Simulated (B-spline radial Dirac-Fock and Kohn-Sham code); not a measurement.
The computed values come from a radial finite-basis atomic code: Dirac-Fock energy differences between relaxed states, corrected for Breit and QED terms. Free atoms and ions in their tabulated ground configurations, energies from the vacuum level.

Q: Order these levels by binding energy, lowest first.
A. Mn³⁺ 2p3/2
B. V⁺ 2s
C. No⁷⁺ 4f7/2
D. Rf²⁺ 5p1/2
E. Tl⁷⁺ 4d5/2
F. Cf⁵⁺ 4f5/2

A: D (479.0 eV), E (504.6 eV), F (614.9 eV), B (642.2 eV), A (695.5 eV), C (753.2 eV).
